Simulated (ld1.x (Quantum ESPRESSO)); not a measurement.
## Logarithmic derivatives: Cs (Z = 55), TM

- Element: Cs
- Generator: ld1.x (Quantum ESPRESSO) 7.5
- Type: norm-conserving Troullier–Martins (Kleinman–Bylander form)
- Functional: LDA (PZ)
- Relativity: scalar-relativistic
- Frozen core: [Xe]
- Valence charge: 1
- Reference configuration: 5d0 6s1 6p0
- Partial waves: 6s (bound): rc 3.80 bohr; 6p (bound, empty): rc 3.55 bohr; 5d (bound, empty): rc 4.20 bohr
- Local potential: all-electron potential smoothed inside 2.85 bohr (lloc = -2)
- Core correction: Bessel-smoothed model core inside 2.90 bohr

The phase is arctan(r·u′/u) with u = r·R(r), unwrapped; energies in Ry, scanned from -2 to 5 Ry. A pole is an energy at which the radial function vanishes at the test radius. The pseudo phase is shifted by a multiple of π to meet the all-electron one at the reference energy, and phase errors are pseudo minus all-electron; the curves can meet again beyond the range given. Levels narrower than the energy grid can be missing from the lists of poles. Where the grid stepped over a known ghost or core level, its pole and its step of π were put in at the level’s energy.

Question: For each channel, where are the poles, and over which energies does the pseudopotential scatter like the atom?

Answer:

```json
{"channel": "s", "radius (bohr)": "4.53", "reference energy (Ry)": "-0.16", "poles, all-electron": "-1.96, 0.69, 3.82", "poles, pseudo": "-0.27, 0.71, 2.96", "unbroken range about the reference energy with phases within 0.05 rad": "-0.2 to 1.5", "phase error 1 Ry above the reference energy (rad)": "+0.007"}
{"channel": "p", "radius (bohr)": "4.53", "reference energy (Ry)": "-0.06", "poles, all-electron": "-0.97, 1.27, 4.57", "poles, pseudo": "0.16, 2.23", "unbroken range about the reference energy with phases within 0.05 rad": "-0.7 to 0.0", "phase error 1 Ry above the reference energy (rad)": "-2.907"}
{"channel": "d", "radius (bohr)": "4.53", "reference energy (Ry)": "-0.04", "poles, all-electron": "0.30, 2.44", "poles, pseudo": "0.30, 2.50", "unbroken range about the reference energy with phases within 0.05 rad": "below 1.0", "phase error 1 Ry above the reference energy (rad)": "+0.026"}
```

Note: ghost states, extra bound levels that the all-electron valence spectrum of the same l lacks: p at -111.1 eV, s at -3.6 eV. A true bound ghost makes a file unfit for plane-wave use.

Phases in the p channel:

```tsv
E (Ry)	all-electron	pseudo
-2.00	1.401	-1.735
-1.76	1.386	-1.746
-1.52	1.365	-1.761
-1.28	1.325	-1.778
-1.04	0.689	-1.802
-0.80	-1.769	-1.834
-0.56	-1.845	-1.881
-0.32	-1.940	-1.961
-0.08	-2.133	-2.134
0.16	-2.776	-4.747
0.40	-4.029	-5.981
0.64	-4.449	-7.061
0.88	-4.598	-7.474
1.12	-4.676	-7.635
1.36	-4.731	-7.720
1.60	-4.777	-7.772
1.84	-4.827	-7.809
2.08	-4.893	-7.838
2.32	-5.007	-7.863
2.56	-5.316	-7.885
2.80	-6.604	-7.906
3.04	-7.434	-7.929
3.28	-7.634	-7.955
3.52	-7.719	-7.989
3.76	-7.768	-8.035
4.00	-7.800	-8.113
4.24	-7.825	-8.277
4.48	-7.846	-8.816
4.72	-7.865	-10.144
4.96	-7.884	-10.625
```

Timing: the run behind this needed 2.1 s on one thread (processor not recorded).
